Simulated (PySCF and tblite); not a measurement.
The numbers below are computed, except where a source is named.
System: [Pd(C3H6)Cl3]- (charge -1), with the starting minimum (Å):

```
 1 Pd   -1.373   -0.281   -0.444
 2 C     0.643   -0.210   -1.167
 3 C     0.677   -0.415    0.193
 4 C     0.965    0.669    1.195
 5 H     0.845    0.777   -1.575
 6 H     0.768   -1.052   -1.845
 7 H     0.814   -1.432    0.566
 8 H     0.263    0.604    2.033
 9 H     1.975    0.546    1.594
10 H     0.872    1.653    0.737
11 Cl   -1.450    2.019   -0.590
12 Cl   -3.598   -0.287   -0.297
13 Cl   -1.407   -2.589   -0.417
```

Motion: rotation of the η² ligand (C2, C3) about its axis to Pd1. GFN2-xTB gives an electronic barrier of 9.4 kcal/mol.

Atoms heavier than Kr carry effective core potentials. The ion is treated without a counter-ion. Spin–orbit effects of heavy atoms on shieldings are missing.

B3LYP/pcSseg-1 (def2-TZVP on Pd) + D3(BJ) on GFN2-xTB geometries gives 14.3 kcal/mol and k(298 K) = 247 s⁻¹.

(1) What does B3LYP/pcSseg-1 (def2-TZVP on Pd) give on GFN2-xTB geometries?

Programs: tblite and PySCF.

Answers

(1) A barrier of 13.8 kcal/mol, 0.5 below the first DFT barrier (from unrounded values) and, with GFN2-xTB thermal terms, ΔG‡(298 K) = 14.1 kcal/mol and k = 591 s⁻¹ (2 equivalent paths).

Run time: the run behind this (13 atoms in its input) took 2.2 min of wall time on one thread of Arm Neoverse V1, with a peak memory of 1 GiB. The host was shared with other jobs.
